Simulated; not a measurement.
The numbers below are computed, except where a source is named.
Task: At2+, configuration [Hg] 6p3. Code: a radial shooting solver on a logarithmic mesh with Libxc functionals. Model: scalar-relativistic Kohn-Sham, PBE, spin-polarised, spherical densities, finite nucleus; open shells are filled with parallel spins first (spin-orbit coupling, left out, can overturn this in heavy ions); Fermi nuclear charge, rms radius 5.5391 fm; hard spherical wall at 3.5 bohr. Some entries of the table are withheld. Estimate them.

orbital  occ.  eigenvalue (eV)  <r> (bohr)  r(max) (bohr)
1s up       1        -95870.01     0.01529       0.009303
1s down     1        -95869.92     0.01529       0.009303
2s up       1        -17392.69     0.06431        0.05433
2s down     1        -17392.65     0.06431        0.05433
2p up       3        -14800.93     0.05883        0.04555
2p down     3        -14800.86     0.05883        0.04555
3s up       1        -4253.674      0.1659         0.1533
3s down     1        -4253.616      0.1659         0.1533
3p up       3        -3517.951      0.1685         0.1542
3p down     3        -3517.885      0.1685         0.1542
3d up       5        -2800.148      0.1528         0.1257
3d down     5        -2800.087      0.1528         0.1257
4s up       1        -1011.875      0.3633         0.3435
4s down     1        -1011.777      0.3633         0.3435
4p up       3        -770.8223      0.3884         0.3636
4p down     3        -770.7182      0.3884         0.3636
4d up       5        -501.9014      0.4064         0.3684
4d down     5        -501.7841      0.4064         0.3684
4f up       7        -207.7141      0.4179         0.3276
4f down     7        -207.5826      0.4178         0.3276
5s up       1        -199.8262      0.7893         0.7363
5s down     1        -199.5458      0.7893         0.7365
5p up       3        -130.4098      0.8967         0.8198
5p down     3        -130.1336      0.8956         0.8202
5d up       5         -53.5652       1.128         0.9669
5d down     5         -52.9555       1.117         0.9656
6s up       1         -33.2220       1.792          1.702
6s down     1         -30.7017       1.777          1.677
6p up       3              (1)       1.986          1.979
6p down     0              (2)       1.981          1.966
5f up       0           4.7008       1.845          1.813
6d up       0              (3)       2.140          2.321
5f down     0           7.0085       1.816          1.726
6d down     0              (4)       2.152          2.328
7s up       0          23.4660       2.159          2.670
7s down     0          25.2245       2.170          2.673

Result: 
(1) 6p up eigenvalue (eV): -16.8910
(2) 6p down eigenvalue (eV): -14.0093
(3) 6d up eigenvalue (eV): 5.9814
(4) 6d down eigenvalue (eV): 8.7124

Timing: the calculation behind this took 0.31 s of wall time on one thread (processor not recorded).
